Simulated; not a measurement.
Born–Oppenheimer molecular dynamics of ClH₃Sn (5 atoms, charge 0, multiplicity 1). It starts at the highest image of a converged band, a first-order saddle point between two minima.

All numbers below come from an electronic-structure code, RKS PBE-D4/def2-SVP.

```json
{
 "ensemble": "NVE (velocity Verlet)",
 "time step": "0.5 fs",
 "steps asked": "200",
 "starting velocities drawn for": "100 K",
 "seed": "4983"
}
```

Frames 0.5 fs apart, positions in Å, forces in eV/Å.

Velocities at 10.0 fs (Å/ps):

```
Sn -0.50 -0.21 0.59
Cl 0.67 0.21 -1.32
H 23.62 7.52 -16.02
H 11.72 5.33 -2.87
H -0.14 4.83 -4.56
```

```xyz
5
Properties=species:S:1:pos:R:3:forces:R:3 time_fs=10.0 energy_less_start_eV=-0.026 T=168
Sn -0.484 -0.284 0.454 -0.21 -0.06 0.36
Cl 1.118 0.280 -1.663 0.00 -0.24 -0.12
H 0.084 -0.853 -1.243 0.21 0.24 -0.32
H -1.122 1.341 0.659 -0.03 -0.01 0.04
H 0.744 -0.351 1.710 0.02 0.06 0.05
5
Properties=species:S:1:pos:R:3:forces:R:3 time_fs=10.5 energy_less_start_eV=-0.032 T=184
Sn -0.484 -0.284 0.455 -0.26 -0.09 0.34
Cl 1.119 0.280 -1.664 0.01 -0.25 -0.14
H 0.096 -0.849 -1.252 0.22 0.27 -0.32
H -1.116 1.343 0.658 -0.03 0.00 0.04
H 0.744 -0.349 1.708 0.05 0.07 0.07
5
Properties=species:S:1:pos:R:3:forces:R:3 time_fs=11.0 energy_less_start_eV=-0.040 T=203
Sn -0.484 -0.284 0.455 -0.30 -0.11 0.34
Cl 1.119 0.280 -1.665 0.02 -0.26 -0.16
H 0.109 -0.844 -1.261 0.24 0.29 -0.32
H -1.110 1.346 0.657 -0.02 0.01 0.04
H 0.744 -0.346 1.706 0.07 0.07 0.09
5
Properties=species:S:1:pos:R:3:forces:R:3 time_fs=11.5 energy_less_start_eV=-0.048 T=224
Sn -0.485 -0.284 0.455 -0.35 -0.14 0.34
Cl 1.119 0.280 -1.665 0.03 -0.27 -0.18
H 0.122 -0.839 -1.271 0.25 0.30 -0.32
H -1.105 1.349 0.655 -0.02 0.02 0.05
H 0.744 -0.343 1.704 0.10 0.08 0.11
5
Properties=species:S:1:pos:R:3:forces:R:3 time_fs=12.0 energy_less_start_eV=-0.057 T=247
Sn -0.485 -0.284 0.455 -0.40 -0.17 0.34
Cl 1.120 0.280 -1.666 0.05 -0.27 -0.20
H 0.136 -0.833 -1.282 0.26 0.31 -0.32
H -1.099 1.352 0.654 -0.02 0.04 0.05
H 0.745 -0.340 1.703 0.12 0.09 0.12
5
Properties=species:S:1:pos:R:3:forces:R:3 time_fs=12.5 energy_less_start_eV=-0.067 T=273
Sn -0.485 -0.284 0.456 -0.45 -0.20 0.36
Cl 1.120 0.280 -1.667 0.07 -0.26 -0.23
H 0.150 -0.826 -1.293 0.26 0.32 -0.32
H -1.093 1.355 0.653 -0.01 0.05 0.05
H 0.745 -0.337 1.701 0.13 0.10 0.14
5
Properties=species:S:1:pos:R:3:forces:R:3 time_fs=13.0 energy_less_start_eV=-0.078 T=302
Sn -0.486 -0.285 0.456 -0.50 -0.23 0.38
Cl 1.120 0.280 -1.668 0.10 -0.24 -0.26
H 0.165 -0.818 -1.305 0.26 0.31 -0.32
H -1.088 1.357 0.652 0.00 0.06 0.06
H 0.746 -0.334 1.700 0.15 0.10 0.15
5
Properties=species:S:1:pos:R:3:forces:R:3 time_fs=13.5 energy_less_start_eV=-0.090 T=332
Sn -0.486 -0.285 0.456 -0.55 -0.25 0.41
Cl 1.121 0.280 -1.668 0.14 -0.21 -0.29
H 0.181 -0.810 -1.318 0.24 0.28 -0.33
H -1.082 1.361 0.652 0.00 0.07 0.06
H 0.748 -0.330 1.700 0.16 0.11 0.15
5
Properties=species:S:1:pos:R:3:forces:R:3 time_fs=14.0 energy_less_start_eV=-0.102 T=364
Sn -0.486 -0.285 0.457 -0.60 -0.28 0.44
Cl 1.121 0.280 -1.669 0.20 -0.16 -0.33
H 0.197 -0.801 -1.332 0.22 0.24 -0.33
H -1.077 1.364 0.651 0.01 0.08 0.06
H 0.750 -0.326 1.700 0.17 0.12 0.15
5
Properties=species:S:1:pos:R:3:forces:R:3 time_fs=14.5 energy_less_start_eV=-0.115 T=395
Sn -0.487 -0.285 0.457 -0.64 -0.30 0.48
Cl 1.121 0.280 -1.670 0.27 -0.09 -0.37
H 0.214 -0.791 -1.346 0.18 0.17 -0.33
H -1.071 1.367 0.651 0.02 0.08 0.07
H 0.752 -0.322 1.700 0.17 0.13 0.15
5
Properties=species:S:1:pos:R:3:forces:R:3 time_fs=15.0 energy_less_start_eV=-0.126 T=424
Sn -0.487 -0.285 0.458 -0.68 -0.31 0.52
Cl 1.122 0.280 -1.671 0.36 0.01 -0.41
H 0.231 -0.781 -1.362 0.12 0.08 -0.32
H -1.065 1.371 0.651 0.03 0.09 0.07
H 0.754 -0.317 1.700 0.17 0.14 0.14
5
Properties=species:S:1:pos:R:3:forces:R:3 time_fs=15.5 energy_less_start_eV=-0.135 T=448
Sn -0.487 -0.285 0.458 -0.71 -0.33 0.57
Cl 1.122 0.280 -1.672 0.47 0.14 -0.46
H 0.248 -0.771 -1.378 0.03 -0.05 -0.31
H -1.059 1.375 0.650 0.04 0.09 0.07
H 0.757 -0.312 1.701 0.16 0.15 0.13
```

Of the whole run (100 fs, mean temperature of the second half 593 K): The conserved energy stayed within 0.2 meV per atom of its start (net change -0.18 meV per atom), so the integration is sound. The system heated up, since it started high on the potential surface and ran downhill. A run of 0.1 ps of so small a system gives no equilibrium averages. The orbitals stay closed-shell, which can raise the energy where a bond breaks towards radicals; this wasn't checked here.

Run time: 3.8 min on 1 CPU thread of a shared host.
